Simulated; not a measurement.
## Molecular dynamics of ClH5Sn

input.yaml

```yaml
crystal:
  periodic: [false, false, false]
  atoms:
    - { symbol: Sn, position_ang: [-0.237945, -4.0e-06, -0.178648] }
    - { symbol: Cl, position_ang: [-0.044729, 6.1e-05, 2.689612] }
    - { symbol: H, position_ang: [1.459245, -3.2e-05, 0.052267] }
    - { symbol: H, position_ang: [-0.756065, 1.452114, -0.936685] }
    - { symbol: H, position_ang: [-0.756077, -1.452086, -0.936751] }
    - { symbol: H, position_ang: [-1.879306, -4.6e-05, 0.907507] }
    - { symbol: H, position_ang: [-1.340923, -6.0e-06, 1.720499] }
basis:
  gaussian: { orbitals: def2-TZVP }
hamiltonian:
  xc: pbe
  dispersion: d4
md:
  timestep: 0.5
  n_steps: 200
  ensemble: nve
  temperature: 100.0
  initial_velocities: maxwell_boltzmann
  seed: 11251
```

Launched with:

```bash
$ dft run input.yaml --threads 4 --pin off --max-ram 5120MiB --backend cpu --events-out ev --progress --plain --runs-dir out
```

It starts at the highest image of a converged band. Of that band: A vibrational analysis at the climbing image gives 2 clearly imaginary modes (938i, 129i cm⁻¹): a point of higher order, so a lower path passes nearby.

Output, in part (step lines, the closing report, with atoms numbered from 0):

```
md step     0: t =     0.00 fs  T =   100.0 K  F+E_penalty+E_count = -18428.65438633 eV  E_kin = 0.064630 eV  conserved = -18428.58975633 eV  (25 SCF iters)
md step     1: t =     0.50 fs  T =    99.1 K  F+E_penalty+E_count = -18428.65383591 eV  E_kin = 0.064079 eV  conserved = -18428.58975660 eV  (29 SCF iters)
md step     2: t =     1.00 fs  T =    96.6 K  F+E_penalty+E_count = -18428.65220685 eV  E_kin = 0.062457 eV  conserved = -18428.58974981 eV  (29 SCF iters)
md step     3: t =     1.50 fs  T =    92.7 K  F+E_penalty+E_count = -18428.64962154 eV  E_kin = 0.059886 eV  conserved = -18428.58973603 eV  (29 SCF iters)
md step     4: t =     2.00 fs  T =    87.6 K  F+E_penalty+E_count = -18428.64631159 eV  E_kin = 0.056595 eV  conserved = -18428.58971619 eV  (29 SCF iters)
md step     5: t =     2.50 fs  T =    81.9 K  F+E_penalty+E_count = -18428.64260119 eV  E_kin = 0.052909 eV  conserved = -18428.58969232 eV  (29 SCF iters)
md step     6: t =     3.00 fs  T =    76.1 K  F+E_penalty+E_count = -18428.63887567 eV  E_kin = 0.049209 eV  conserved = -18428.58966715 eV  (28 SCF iters)
md step     7: t =     3.50 fs  T =    71.0 K  F+E_penalty+E_count = -18428.63553841 eV  E_kin = 0.045895 eV  conserved = -18428.58964379 eV  (28 SCF iters)
[... lines left out ...]
Total energy: -18429.91995377 eV, -677.2870660527 hartree
Atom 0 at    -0.174713    -0.003878    -0.127746 Å, force     0.531555    -0.153012     2.144755 eV/Å
Atom 1 at     0.180688    -0.018772     2.513205 Å, force    -0.427153     0.059375    -1.967081 eV/Å
Atom 2 at     1.495789     0.049789    -0.480159 Å, force    -0.034044     0.100588    -0.214509 eV/Å
Atom 3 at    -1.111790     1.374859    -0.531915 Å, force     0.038130    -0.115334     0.059383 eV/Å
Atom 4 at    -0.841493    -1.551050    -0.437706 Å, force    -0.108544     0.108406    -0.022441 eV/Å
Atom 5 at    -9.032911     0.582233     0.849152 Å, force    -0.151302     0.097514     0.930371 eV/Å
Atom 6 at    -9.157095     0.662666     1.616786 Å, force     0.151358    -0.097538    -0.930479 eV/Å
Dipole moment:    -0.147737     0.026624    -0.869905 e Å
```

The steps, from the saved trajectory:

```csv
time (fs),T (K),potential energy less start (eV),conserved less start (meV/atom)
0,100,0.000,0.00
3,76,0.016,0.01
6,69,0.020,0.02
9,113,-0.008,0.01
12,194,-0.061,0.03
15,389,-0.187,0.00
18,661,-0.362,0.04
21,1057,-0.619,0.00
24,1467,-0.884,-0.07
27,1787,-1.090,-0.04
30,2026,-1.245,0.03
33,2238,-1.382,-0.02
36,2399,-1.487,-0.07
39,2489,-1.545,-0.03
42,2534,-1.573,0.03
45,2544,-1.579,0.02
48,2510,-1.558,-0.07
51,2396,-1.485,-0.09
54,2194,-1.353,-0.01
57,1955,-1.199,0.05
60,1751,-1.067,0.01
63,1641,-0.996,-0.06
66,1647,-1.000,-0.04
69,1783,-1.087,0.03
72,2012,-1.236,0.03
75,2245,-1.386,-0.04
78,2407,-1.492,-0.09
81,2453,-1.521,-0.04
84,2410,-1.493,0.03
87,2366,-1.464,0.00
90,2322,-1.436,-0.06
93,2252,-1.391,-0.04
96,2166,-1.335,0.02
99,2081,-1.280,0.04
```

The run went to its last step. The conserved energy stayed within 0.093 meV per atom of its start (net change 0.013 meV per atom), so the integration is sound. The kinetic energy rose, since the run started high on the potential surface and went downhill. It ends in pieces (ClH3Sn + H2), so much of that is their flight and rotation, not heat. A run of 0.1 ps of so small a system gives no equilibrium averages. The orbitals stay closed-shell, which can raise the energy where a bond breaks towards radicals; this wasn't checked here.

Between its relaxed ends the band would form Sn1–H6, Cl2–H7 and break Sn1–Cl2, H6–H7. These pairs go: Sn1–H6 1.97 → 8.93 Å, Cl2–H7 1.62 → 9.41 Å, Sn1–Cl2 2.87 → 2.66 Å, H6–H7 0.98 → 0.78 Å. In the last frame they stand as before the step (other bonds may differ from the relaxed reactants and products). It ends as ClH3Sn + H2. Pairs count as bonded within 1.25 times the sum of covalent radii (0.12 Å more for H–H).

Last frame:

```xyz
7
Properties=species:S:1:pos:R:3
Sn -0.175 -0.004 -0.128
Cl 0.181 -0.019 2.513
H 1.496 0.050 -0.480
H -1.112 1.375 -0.532
H -0.842 -1.551 -0.438
H -9.033 0.582 0.849
H -9.157 0.663 1.617
```

Time of the run: 2.8 min on 4 threads of Arm Neoverse V1, with other jobs on the host, peak memory 0.19 GiB.
